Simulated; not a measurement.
The numbers below are computed, except where a source is named.
All-electron atom: the aluminium ion Al+ in [Ne] 3s2.

Level of theory: scalar-relativistic Kohn-Sham, LDA (Slater exchange, Perdew-Wang correlation), spin-unpolarised, spherical densities, finite nucleus; Fermi nuclear charge, rms radius 3.061 fm (a radial shooting solver on a logarithmic mesh with Libxc functionals).

Energy parts (eV):
| part | energy |
|---|---|
| total | -6572.945 |
| kinetic | 6578.216 |
| electron-nucleus | -15648.948 |
| Hartree | 2968.200 |
| exchange-correlation | -470.413 |

Orbitals (lengths in bohr, moments of r in powers of bohr; r(90%) holds 90 % of the orbital's charge):
orbital  occ.  eigenvalue (eV)      <r^4>  r(90%)
1s          2        -1512.818  0.0009957   0.216
2s          2        -115.8733     0.4242   0.996
2p          6         -78.0995     0.4955    1.02
3s          2         -14.9166      68.81    3.58

The highest occupied level is 3s at -14.917 eV. The electron density at the nucleus is 1492 e/bohr^3 (large components only). The density falls to 0.001 e/bohr^3 at r = 3.89 bohr. Summed over all electrons, <r^2> = 16.72 bohr^2, which gives a Langevin (diamagnetic) susceptibility term of -13.2 x 10^-6 cm^3/mol.

The calculation behind this needed 0.05 s on one thread (processor not recorded).
